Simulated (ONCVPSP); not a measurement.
thulium (Tm) ONCV: all-electron and pseudo phase curves

ONCVPSP 4.0.1 input, shortened (lines: element, Z, core and valence counts, functional; n l f; lmax; l rc ep ncon nbas qcut; lloc lpopt rc5 dvloc0; l nproj debl; icmod fcfact rcfact), PBEsol, scalar-relativistic:

```
  Tm 69.00    9    4  -116133      upf
    1    0    2.00
    2    0    2.00
    2    1    6.00
    3    0    2.00
    3    1    6.00
    3    2   10.00
    4    0    2.00
    4    1    6.00
    4    2   10.00
    4    3   13.00
    5    0    2.00
    5    1    6.00
    6    0    1.50
    3
    0    2.00    0.00    3    6    7.20
    1    2.20    0.00    4    9    7.90
    2    2.40    0.47    3    6    3.40
    3    0.85    0.00    4    9   18.20
    4    5    0.75    3.00
    0    2    2.50
    1    2    1.60
    2    2    1.70
    3    2    3.50
    1    0.60    0.00
```

In the d channel the program set the typed energies aside and used 0.050, 1.750 Ha.

The phase is arctan(r·R′/R) of the radial function R(r), unwrapped; energies in Ha, scanned from -4 to 5 Ha. A pole is an energy at which the radial function vanishes at the test radius. The pseudo phase is shifted by a multiple of π to meet the all-electron one at the reference energy, and phase errors are pseudo minus all-electron; the curves can meet again beyond the range given. Levels narrower than the energy grid can be missing from the lists of poles. Where the grid stepped over a known ghost or core level, its pole and its step of π were put in at the level’s energy.

For each channel, where are the poles, and over which energies does the pseudopotential scatter like the atom?

| channel | radius (bohr) | reference energy (Ha) | poles, all-electron | poles, pseudo | unbroken range about the reference energy with phases within 0.05 rad | phase error 1 Ha above the reference energy (rad) |
| --- | --- | --- | --- | --- | --- | --- |
| s | 2.03 | -0.24 | -1.81, 4.42 | -1.81, 4.29 | the whole range | -0.002 |
| p | 2.24 | -1.11 | -0.79, 4.17 | -1.62, -0.79, 4.17 | above -1.6 | +0.000 |
| d | 2.43 | 0.05 | 0.61, 4.71 | 0.61, 2.73, 5.00 | below 2.7 | +0.000 |
| f | 0.86 | -0.23 | 2.58 | 2.58 | the whole range | +0.000 |

Note: ghosts flagged at negative energy: s at -388.9 eV, p at -44.2 eV; GHOST(+) flagged for d at 74.8 eV. A true bound ghost makes a file unfit for plane-wave use.

Phases in the f channel:

| E (Ha) | all-electron | pseudo |
| --- | --- | --- |
| -3.98 | 0.757 | 0.757 |
| -3.50 | 0.630 | 0.630 |
| -3.02 | 0.457 | 0.457 |
| -2.54 | 0.219 | 0.219 |
| -2.06 | -0.084 | -0.084 |
| -1.58 | -0.418 | -0.418 |
| -1.10 | -0.719 | -0.719 |
| -0.62 | -0.954 | -0.954 |
| -0.14 | -1.126 | -1.126 |
| 0.34 | -1.254 | -1.254 |
| 0.82 | -1.350 | -1.350 |
| 1.30 | -1.426 | -1.426 |
| 1.78 | -1.488 | -1.488 |
| 2.26 | -1.540 | -1.540 |
| 2.74 | -1.585 | -1.585 |
| 3.22 | -1.626 | -1.626 |
| 3.70 | -1.664 | -1.664 |
| 4.18 | -1.700 | -1.700 |
| 4.66 | -1.735 | -1.735 |

Time and hardware: the ONCVPSP run behind this took 7.8 s of wall time on one thread (processor not recorded).
